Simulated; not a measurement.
Consider the isomerisation: `CC1(Cl)C[SiH2]1` → `C[Si]1(Cl)CC1`.

Isolated molecules relaxed with PBE0-D4/def2-TZVP; ΔE leaves out vibrations. CCSD(T)/CBS is the MP2 limit (def2-TZVPP, def2-QZVPP) plus CCSD(T) − MP2 in def2-TZVPP, frozen cores. DFT in def2-TZVPP. B3LYP here is the variant with VWN-RPA as its local correlation; programs differ in this.

| level | ΔE (kcal/mol) |
| --- | --- |
| B3LYP-D4 | -46.9 |
| CCSD(T)/def2-TZVPP | -46.7 |

Task: What does CCSD(T)/CBS give? (An estimate is asked.)

Result: Computed: -47.0 kcal/mol. The listed levels differ from it by 0.1, 0.3 kcal/mol.

Largest T1 diagnostic among the species: 0.011.

From PBE to PBE0 (25 % exact exchange), in def2-TZVPP and without D4, ΔE moves by −1.6 kcal/mol. In def2-TZVPP, CCSD(T) changes the Hartree–Fock value by +3.2 kcal/mol (the triples alone add +0.8 kcal/mol) and MP2 changes it by +2.2 kcal/mol. The D4 term adds +0.8 kcal/mol with B3LYP and +0.4 kcal/mol with PBE0; it sums over pairs of atoms, weighted by their polarisabilities, and B3LYP, whose exchange is more repulsive, gets the larger term.

CCSD(T)/CBS has its own doubt, a few kJ/mol and more with outer-core shells, so smaller differences from it don't rank the levels.

Wall times of runs on species here (12 atoms): PBE0-D4/def2-TZVPP single point (2 runs), 3 to 3.6 s each; CCSD(T)/def2-TZVPP single point (2 runs), 2.1 to 2.6 min each. They ran on 4 threads of Arm Neoverse V2 or Intel Xeon Platinum 8488C. The hosts were shared with other jobs. The program was a development build.
